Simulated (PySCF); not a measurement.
Isomers of C7H14, mass 98.110 u with the commonest isotopes. Computed with PySCF, PBE0-D3(BJ)/def2-SVP geometry optimisation, gas phase. One conformer each, none proved a minimum here; rigid rotors.

**Question.** Order these by rotational constant A, smallest first.
A. `[CH2:1]=[C:2]([CH3:3])[CH2:4][CH:5]([CH3:6])[CH3:7]` with C1–C2–C4–C5 119°, C2–C4–C5–C6 177° (2,4-dimethyl-1-pentene)
B. `[CH3:1]/[CH:2]=[C:3](/[CH3:4])[CH2:5][CH2:6][CH3:7]` with C2–C3–C5–C6 -91°, C3–C5–C6–C7 -177°
C. `[CH3:1][CH:2]([CH3:3])[CH:4]1[CH2:5][CH2:6][CH2:7]1` with C1–C2–C4–C5 171°, C2–C4–C5–C6 -142°, C4–C5–C6–C7 19°, C5–C6–C7–C4 -19°, C2–C4–C7–C6 142°

**Answer.** B (3306 MHz), A (4202 MHz), C (4657 MHz).

**Question.** Order these by rotational constant B, smallest first.
A. `[CH3:1][C:2]([CH3:3])=[CH:4][CH:5]([CH3:6])[CH3:7]` with C2–C4–C5–C6 119°
B. `[CH3:1][CH:2]([CH3:3])[CH:4]1[CH2:5][CH2:6][CH2:7]1` with C1–C2–C4–C5 171°, C2–C4–C5–C6 -142°, C4–C5–C6–C7 19°, C5–C6–C7–C4 -19°, C2–C4–C7–C6 142°
C. `[CH2:1]=[C:2]([CH3:3])[CH2:4][CH:5]([CH3:6])[CH3:7]` with C1–C2–C4–C5 119°, C2–C4–C5–C6 177°
D. `[CH3:1]/[CH:2]=[C:3](/[CH3:4])[CH2:5][CH2:6][CH3:7]` with C2–C3–C5–C6 -91°, C3–C5–C6–C7 -177°

**Answer.** A (1350 MHz), C (1506 MHz), D (1611 MHz), B (1808 MHz).

**Question.** Order these by dipole moment, largest first.
A. `[CH3:1][C:2]([CH3:3])=[CH:4][CH:5]([CH3:6])[CH3:7]` with C2–C4–C5–C6 119°
B. `[CH3:1][CH:2]([CH3:3])[CH:4]1[CH2:5][CH2:6][CH2:7]1` with C1–C2–C4–C5 171°, C2–C4–C5–C6 -142°, C4–C5–C6–C7 19°, C5–C6–C7–C4 -19°, C2–C4–C7–C6 142° (isopropylcyclobutane)
C. `[CH2:1]=[C:2]([CH3:3])[CH2:4][CH:5]([CH3:6])[CH3:7]` with C1–C2–C4–C5 119°, C2–C4–C5–C6 177°
D. `[CH3:1]/[CH:2]=[C:3](/[CH3:4])[CH2:5][CH2:6][CH3:7]` with C2–C3–C5–C6 -91°, C3–C5–C6–C7 -177°

**Answer.** C (0.59 D), A (0.37 D), D (0.23 D), B (0.04 D).

| SMILES | point group | Ia (u·Å²) | Ib (u·Å²) | Ic (u·Å²) | κ | μa (D) | μb (D) | μc (D) |
| --- | --- | --- | --- | --- | --- | --- | --- | --- |
| C=C(C)CC(C)C | C1 | 120.27 | 335.54 | 349.42 | -0.96 | 0.30 | 0.44 | 0.26 |
| CC(C)C1CCC1 | Cs | 108.52 | 279.55 | 358.82 | -0.75 | 0.04 | 0.00 | 0.01 |
| C/C=C(/C)CCC | C1 | 152.89 | 313.68 | 428.37 | -0.59 | 0.22 | 0.04 | 0.04 |
| CC(C)=CC(C)C | Cs | 119.85 | 374.35 | 379.44 | -0.99 | 0.26 | 0.27 | 0.04 |

Time and hardware: 4 timed runs behind this (PBE0-D3(BJ)/def2-SVP geometry optimisation; inputs of 21 atoms) took 45 s to 2.3 min of wall time each, on one thread of AMD EPYC 9R45 or Arm Neoverse V1 (where recorded). Some hosts were shared, so the times are rough.
